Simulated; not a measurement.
C10H24F2N6Zr⁻, that is cis-ZrF2(guanMe)2 with one electron more. Total charge -1; doublet. Geometry PBE-D4/def2-SVP, that of the neutral singlet; atoms count from 1.

```xyz
43

Zr    1.095   -1.233   -0.905
F     2.215   -1.080   -2.498
F     1.512   -3.113   -0.582
N    -0.504    0.202   -1.602
C    -0.674    1.635   -1.520
C    -1.504   -0.685   -1.450
N    -2.832   -0.409   -1.718
C    -3.220    0.494   -2.786
C    -3.907   -1.033   -0.971
N    -1.054   -1.875   -1.000
C    -1.703   -3.144   -1.252
H    -1.545    1.929   -0.889
H    -0.806    2.123   -2.514
H     0.239    2.078   -1.071
H    -2.345    0.720   -3.421
H    -3.988    0.009   -3.428
H    -3.646    1.453   -2.412
H    -3.503   -1.512   -0.061
H    -4.461   -1.799   -1.560
H    -4.639   -0.258   -0.650
H    -0.928   -3.934   -1.314
H    -2.403   -3.450   -0.440
H    -2.280   -3.148   -2.205
N     2.327    0.443   -0.056
C     3.643    0.964   -0.360
C     1.820    0.330    1.189
N     2.186    1.136    2.252
C     2.583    2.517    2.060
C     2.226    0.628    3.611
N     0.909   -0.657    1.271
C    -0.173   -0.684    2.229
H     4.368    0.807    0.471
H     3.641    2.053   -0.597
H     4.031    0.446   -1.260
H     2.306    2.851    1.045
H     2.047    3.165    2.789
H     3.676    2.681    2.201
H     2.132   -0.472    3.603
H     1.423    1.051    4.257
H     3.204    0.881    4.078
H    -1.056   -1.163    1.756
H     0.059   -1.280    3.142
H    -0.473    0.335    2.566
```

In the def2 sets Zr takes a core potential; there is no spin–orbit coupling. Single mean-field runs in def2-TZVP are fitted with def2-universal-jkfit. The highest occupied level of the charge -1 doublet lies above zero (up to 2.24 eV). By energy differences it is unbound by 0.89 eV (vertical, against the charge 0 singlet, at PBE0-D4/def2-TZVP) and held by the finite basis.

**Question.** Estimate the Mulliken populations of the heavy atoms from the PBE0/def2-TZVP orbitals of the program.

**Answer.** 
```json
{"atom": "Zr1", "charge (e)": "1.17", "spin (α − β)": "0.65", "d electrons": "2.02"}
{"atom": "F2", "charge (e)": "-0.54", "spin (α − β)": "0.00", "d electrons": "–"}
{"atom": "F3", "charge (e)": "-0.54", "spin (α − β)": "0.00", "d electrons": "–"}
{"atom": "N4", "charge (e)": "-0.46", "spin (α − β)": "-0.02", "d electrons": "–"}
{"atom": "C5", "charge (e)": "-0.29", "spin (α − β)": "0.00", "d electrons": "–"}
{"atom": "C6", "charge (e)": "0.44", "spin (α − β)": "0.17", "d electrons": "–"}
{"atom": "N7", "charge (e)": "-0.10", "spin (α − β)": "0.01", "d electrons": "–"}
{"atom": "C8", "charge (e)": "-0.31", "spin (α − β)": "0.00", "d electrons": "–"}
{"atom": "C9", "charge (e)": "-0.30", "spin (α − β)": "-0.01", "d electrons": "–"}
{"atom": "N10", "charge (e)": "-0.51", "spin (α − β)": "-0.02", "d electrons": "–"}
{"atom": "C11", "charge (e)": "-0.30", "spin (α − β)": "0.01", "d electrons": "–"}
{"atom": "N24", "charge (e)": "-0.51", "spin (α − β)": "-0.02", "d electrons": "–"}
{"atom": "C25", "charge (e)": "-0.30", "spin (α − β)": "0.01", "d electrons": "–"}
{"atom": "C26", "charge (e)": "0.44", "spin (α − β)": "0.17", "d electrons": "–"}
{"atom": "N27", "charge (e)": "-0.10", "spin (α − β)": "0.01", "d electrons": "–"}
{"atom": "C28", "charge (e)": "-0.30", "spin (α − β)": "-0.01", "d electrons": "–"}
{"atom": "C29", "charge (e)": "-0.31", "spin (α − β)": "0.00", "d electrons": "–"}
{"atom": "N30", "charge (e)": "-0.46", "spin (α − β)": "-0.02", "d electrons": "–"}
{"atom": "C31", "charge (e)": "-0.29", "spin (α − β)": "0.00", "d electrons": "–"}
```
Mulliken values depend strongly on the basis.

**Question.** Where does the spin sit?

**Answer.** Summed by element: Zr 0.65, F 0.00, N -0.07, C 0.33, H 0.08, of 1 unpaired in all. Largest on single atoms: Zr1 0.65, C6 0.17, C26 0.17.

**Question.** And the Mayer bond orders between heavy atoms (over 0.3)?

**Answer.** Zr1–F2 0.79 (1.95 Å); Zr1–F3 0.79 (1.95 Å); Zr1–N4 0.59 (2.26 Å); Zr1–N10 0.56 (2.25 Å); Zr1–N24 0.56 (2.25 Å); Zr1–N30 0.59 (2.26 Å); N4–C5 1.01 (1.45 Å); N4–C6 1.21 (1.35 Å); C6–N7 1.12 (1.38 Å); C6–N10 1.18 (1.35 Å); N7–C8 0.99 (1.45 Å); N7–C9 0.99 (1.45 Å); N10–C11 1.01 (1.45 Å); N24–C25 1.01 (1.45 Å); N24–C26 1.18 (1.35 Å); C26–N27 1.12 (1.38 Å); C26–N30 1.21 (1.35 Å); N27–C28 0.99 (1.45 Å); N27–C29 0.99 (1.45 Å); N30–C31 1.01 (1.45 Å).
